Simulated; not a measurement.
Starting geometry of a relaxation: C3H7Se (intended: SMILES CC(C)[Se]), torsions set: C1-C2-C3-H9 = 180 deg, H5-C1-C2-C3 = 180 deg.

```xyz
11

C     -0.4291    -1.1455     0.4226
C      0.5147     0.0275     0.2241
C     -0.0165     1.0209    -0.7947
Se     0.8351     0.9386     1.9655
H     -0.0122    -1.8302     1.1573
H     -0.5629    -1.6884    -0.5110
H     -1.4026    -0.8090     0.7708
H      1.5018    -0.3306    -0.0833
H      0.6894     1.8444    -0.9064
H     -0.1406     0.5422    -1.7633
H     -0.9771     1.4302    -0.4818
```
Charge 0, spin multiplicity 2.

Does this structure survive relaxation with PBE-D3(BJ)/def2-TZVP, unrestricted, and what comes out?

After 14 energy evaluations the energy has fallen by 0.75 kcal/mol and the intended bonds are there. The end point (point group C1, from a Cs start): minimum. The set torsions now read 179, 179°.

Final geometry:
```xyz
11

C     -0.4192    -1.1427     0.4422
C      0.5304     0.0359     0.2209
C     -0.0061     1.0324    -0.7993
Se     0.8081     0.9052     1.9759
H     -0.0216    -1.8630     1.1703
H     -0.5672    -1.6725    -0.5133
H     -1.4013    -0.7959     0.7952
H      1.5140    -0.3418    -0.0926
H      0.6755     1.8824    -0.9394
H     -0.1295     0.5346    -1.7761
H     -0.9831     1.4256    -0.4840
```

At the end point <S²> = 0.75. Bonds are judged by distance (1.2 times the sum of covalent radii, 1.32 for bridging hydrogen, 1.5 where pieces are held stiffly; atoms across a flat four-ring of two O, N, S or halogen bridges, and doubly bridged s-block atoms, are not joined).
